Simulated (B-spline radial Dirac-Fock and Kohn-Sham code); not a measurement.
# What relativity does to the binding energies of Lr¹³⁺

System: the Lr¹³⁺ ion in the configuration 1s2 2s2 2p6 3s2 3p6 3d10 4s2 4p6 4d10 4f14 5s2 5p6 5d10 5f4 6s2 6p6 (tabulated as the ground configuration, which this calculation does not bear out).

Both columns are ΔSCF binding energies of the configuration average from a B-spline atomic structure program: non-relativistic Hartree-Fock with a point nucleus, and Dirac-Fock with a finite nucleus and the Coulomb interaction alone, averaged over the two j levels with weights 2j+1.

| shell | Hartree-Fock (eV) | Dirac-Fock (eV) | shift (eV) | shift (%) |
| --- | --- | --- | --- | --- |
| 1s | 127978.8 | 154348.8 | +26370.06 | +20.61 |
| 2s | 23105.4 | 30549.3 | +7443.85 | +32.22 |
| 2p | 22419.1 | 25012.0 | +2592.86 | +11.57 |
| 3s | 6321.4 | 8268.5 | +1947.12 | +30.80 |
| 3p | 5978.8 | 6728.8 | +749.96 | +12.54 |
| 3d | 5345.0 | 5306.8 | -38.19 | -0.71 |
| 4s | 1934.8 | 2488.6 | +553.76 | +28.62 |
| 4p | 1769.0 | 1973.6 | +204.59 | +11.56 |
| 4d | 1460.4 | 1442.4 | -18.02 | -1.23 |
| 4f | 1027.7 | 959.7 | -67.97 | -6.61 |
| 5s | 653.8 | 805.1 | +151.25 | +23.13 |
| 5p | 580.6 | 629.8 | +49.22 | +8.48 |
| 5d | 446.8 | 435.7 | -11.10 | -2.49 |
| 5f | 287.8 | 268.5 | -19.31 | -6.71 |
| 6s | 268.5 | 311.2 | +42.77 | +15.93 |
| 6p | 237.1 | 249.9 | +12.79 | +5.39 |

Relativity binds 1s, 2s, 2p, 3s, 3p, 4s, 4p, 5s, 5p, 6s, 6p more strongly, among those listed most of all 2s in relative terms, and 3d, 4d, 4f, 5d, 5f more weakly, because the contracted s and p shells screen the nucleus better.
